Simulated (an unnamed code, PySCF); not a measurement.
Stretching the O3–H4 bond in H2OSn (SMILES [OH][SnH]) (multiplicity 1 held, fragments rigid). Energies count from the point at 0.963 Å.
Geometry at that point (charge 0, multiplicity 1):
| atom | x (Å) | y (Å) | z (Å) |
|---|---|---|---|
| Sn | -0.1839 | -0.1503 | 0.1953 |
| H | -1.4552 | 0.0147 | -1.0721 |
| O | 1.2153 | 0.7994 | -0.8693 |
| H | 0.9260 | 1.1031 | -1.7363 |

| level | energy at R = 3.082 Å (kcal/mol) | cost |
|---|---|---|
| R-HF/3-21G | 210.30 | - |
| R-r2SCAN/def2-TZVPP | 147.03 | ×2 |
| R-B3LYP/def2-TZVPP | 151.99 | ×1 |
| U-B3LYP/def2-TZVPP | 111.74 | - |
| R-wB97X-V/def2-TZVPP | 179.57 | ×2 |
| U-wB97X-V/def2-TZVPP | 115.18 | - |
| R-MP2/def2-TZVPP | 140.80 | - |
| U-MP2/def2-TZVPP | 123.48 | - |
| R-SCS-MP2/def2-TZVPP | 133.33 | - |
| R-CCSD(T)/def2-TZVPP | 104.23 | ×7 |
| U-CCSD(T)/def2-TZVPP | 114.83 | - |
| CASSCF(4,3)/def2-TZVPP | 100.38 | - |
| SC-NEVPT2 on CASSCF(4,3)/def2-TZVPP | 122.27 | - |
| FIC-MRCISD+Q on CASSCF(4,3)/def2-TZVPP | 115.64 | - |

The rows run from 100.38 (CASSCF(4,3)/def2-TZVPP) to 210.30 kcal/mol (R-HF/3-21G). Restricted coupled cluster breaks down at so long a bond, where its curve can end too high or turn over: the R-CCSD(T) value of 104.23 kcal/mol, below U-CCSD(T) (114.83) and FIC-MRCISD+Q (115.64), is a failure of the method and not the bond's true energy.

R- and RO- levels are restricted; in cc, def2 and unpolarised 6-31G sets they are followed outwards from rest. U- levels take the lowest unrestricted solution at each point, which mixes spins at long bonds. Active spaces are followed from a long bond inwards. Levels need not reach the same state.

Cores are frozen in the correlated methods. Filled d and f shells under p-block atoms count as core. Rows in 3-21G carry no dispersion term and start afresh at each structure; the Pople sets are all-electron and without relativity.

Doubts at one or more of the structures used: a restricted determinant that unrestricted orbitals would lower (R-HF/3-21G, R-r2SCAN/def2-TZVPP, R-B3LYP/def2-TZVPP, R-wB97X-V/def2-TZVPP, R-MP2/def2-TZVPP, R-SCS-MP2/def2-TZVPP, R-CCSD(T)/def2-TZVPP); a spin-contaminated determinant (U-B3LYP/def2-TZVPP, U-wB97X-V/def2-TZVPP, U-MP2/def2-TZVPP, U-CCSD(T)/def2-TZVPP); other coupled-cluster roots lie near (R-CCSD(T)/def2-TZVPP); T1 above 0.05 (R-CCSD(T)/def2-TZVPP); active orbitals that take no part (CASSCF(4,3)/def2-TZVPP, SC-NEVPT2 on CASSCF(4,3)/def2-TZVPP, FIC-MRCISD+Q on CASSCF(4,3)/def2-TZVPP).

The values were computed with the unnamed code; PySCF for 3-21G rows. Each number belongs to the level named beside it. In def2 rows elements past Kr take small-core potentials, without spin–orbit coupling.

Costs are rough ratios of core time to R-PBE/def2-TZVPP (about 3 s over the structures, on one shared machine); a dash marks a level with no comparable run of its own.
